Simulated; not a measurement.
Reaction (ligand exchange at the In–O bond): `C[O][In]([SH])[O][SiH3]` + HCl → `C[O][In]([SH])[Cl]` + `O[SiH3]`

Program: an electronic-structure code. Geometries: PBE0-D4/def2-TZVP. ΔE: electronic, gas phase. CCSD(T)/CBS is the MP2 limit (def2-TZVPP, def2-QZVPP) plus CCSD(T) − MP2 in def2-TZVPP, frozen cores. This one scheme is used for every species. Functionals use def2-TZVPP. def2 core potentials past Kr. For In outer-core shells are correlated without core-valence functions, which leaves a few kJ/mol of doubt a bond. One conformer a species, not always the lowest.

| level | ΔE (kJ/mol) | difference from CCSD(T)/CBS |
| --- | --- | --- |
| PBE-D4 | -76.1 | -6.9 |
| CAM-B3LYP-D4 | -72.8 | -3.6 |
| ωB97X-V | -74.2 | -5.0 |
| PBE-QIDH | -79.1 | -9.9 |
| r2SCAN | -78.8 | -9.6 |
| BHLYP | -83.4 | -14.2 |
| RPA@PBE/def2-TZVPP | -62.6 | 6.6 |
| HF/def2-SVP | -86.6 | -17.4 |
| SCS-MP2/def2-TZVPP | -69.0 | 0.2 |
| SCS-MP2/def2-QZVPP | -69.5 | -0.3 |
| CCSD(T)/CBS | -69.2 | 0 |

Problem. What do rigid-rotor, harmonic-oscillator terms from PBE0-D4/def2-TZVP frequencies (298.15 K, 1 bar) make of the CCSD(T)/CBS value? (Best estimate.)

Solution. Computed: ΔZPE = +9.7 kJ/mol, ΔH = -62.4 kJ/mol, ΔS = 9 J/(mol·K), ΔG = -65.1 kJ/mol. Modes under 50 cm⁻¹ make the entropy rough.

Largest T1 diagnostic among the species: 0.016.

In def2-TZVPP, CCSD(T) changes the Hartree–Fock value by +19.4 kJ/mol (the triples alone add +2.2 kJ/mol) and MP2 changes it by +16.7 kJ/mol. From PBE to PBE0 (25 % exact exchange), in def2-TZVPP and without D4, ΔE moves by −3.5 kJ/mol. The D4 term adds +6.5 kJ/mol with B3LYP and +4.0 kJ/mol with PBE0; it sums over pairs of atoms, weighted by their polarisabilities, and B3LYP, whose exchange is more repulsive, gets the larger term.

CCSD(T)/CBS has its own doubt, a few kJ/mol and more with outer-core shells, so smaller differences from it don't rank the levels.

B3LYP here is the variant with VWN-RPA as its local correlation; programs differ in this.

Wall-clock times of runs on species here (2 to 13 atoms): CCSD(T)/def2-QZVPP single point, 0.95 s on 2 threads; CAM-B3LYP-D4/def2-TZVPP single point (4 runs), 0.25 to 11 s each on 2 to 4 threads, plus one NVIDIA H100 GPU for one of the runs; CCSD(T)/def2-TZVPP single point (4 runs), 0.25 s to 4.4 min each on 2 to 4 threads, plus one NVIDIA H100 GPU for one of the runs; PBE0-D4/def2-TZVP vibrational analysis (4 runs), 1.5 s to 2.9 min each on 2 to 4 threads, plus one NVIDIA H100 GPU for one of the runs. They ran on AMD EPYC 7R13 or Arm Neoverse V2 (where recorded). Some hosts and some GPUs were shared, and the program was a development build.
